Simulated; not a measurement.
Results of the Gaussian-basis code of the program.

A structure relaxed at PBE0-D4/def2-TZVP, charge 0, multiplicity 1:

Cartesian coordinates in Å:
```
C -0.181 -0.913 1.210
Ge -0.057 0.191 -0.356
O -0.852 1.722 -0.012
O 1.599 0.528 -0.871
Cl -0.999 -0.746 -2.065
H -1.226 -1.004 1.506
H 0.386 -0.447 2.016
H 0.227 -1.900 0.998
H -0.680 2.390 -0.680
H 1.783 0.179 -1.746
```

Problem. Give its formula and SMILES.

Solution. CH5ClGeO2, `[CH3][Ge]([OH])([OH])[Cl]`.

Problem. Summarise the bond lengths by kind.

Solution. 1 × C–Ge 1.920 Å; 3 × C–H 1.089 to 1.090 Å; 2 × Ge–O 1.758 to 1.767 Å; 1 × Cl–Ge 2.164 Å; 2 × H–O 0.960 to 0.961 Å.

Wall times of runs on this molecule (10 atoms): PBE0-D4/def2-TZVP relaxation, 51 s; PBE0-D4/def2-TZVP vibrational analysis, 3.1 min. They ran on 4 threads (processor not recorded). The program was a development build.
